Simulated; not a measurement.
Pd3+, 43 electrons, occupied as [Kr] 4d(3/2: 3, 5/2: 4). Calculated with a radial shooting solver on a logarithmic mesh with Libxc functionals: Dirac Kohn-Sham, relativistic LDA (MacDonald-Vosko exchange, VWN5 correlation), spin-unpolarised, spherical densities, finite nucleus; Fermi nuclear charge, rms radius 4.5318 fm.

Normalised radial functions P(r) = r R(r) (large component), r in bohr:

```
   r/bohr * 4s1/2, o 4d3/2 (the largest magnitude, 1.18, reaches the edge; | marks zero, & curves that meet)
 0.003585                             o  *
 0.004668                             o   *
 0.006078                             o   *
 0.007914                             o    *
  0.01031                             o     *
  0.01342                             o     *
  0.01747                             o     *
  0.02275                             o    *
  0.02963                             o  *
  0.03858                             |&
  0.05023                          *  |o
  0.06541                      *      | o
  0.08517                   *         |   o
   0.1109                    *        |     o
   0.1444                         *   |       o
    0.188                             |     *   o
   0.2448                             |          o  *
   0.3214                             |       o     *
   0.4185                             | o  *
   0.5449                 *    o      |
   0.7096    *        o               |
   0.9239  *     o                    |
    1.203        o*                   |
    1.567            o      *         |
     2.04                  o       *  |
    2.656                        o   *|
    3.459                           o *
    4.504                             &
```

4s1/2: eigenvalue -125.72 eV, 3 radial nodes at r = 0.0402, 0.161, 0.453 bohr, <r> = 0.939 bohr, 90 % of the charge inside 1.36 bohr. 4d3/2: eigenvalue -42.216 eV, 1 radial node at r = 0.444 bohr, <r> = 1.30 bohr, 90 % of the charge inside 2.02 bohr.

The calculation behind this took 0.14 s of wall time on one thread (processor not recorded).
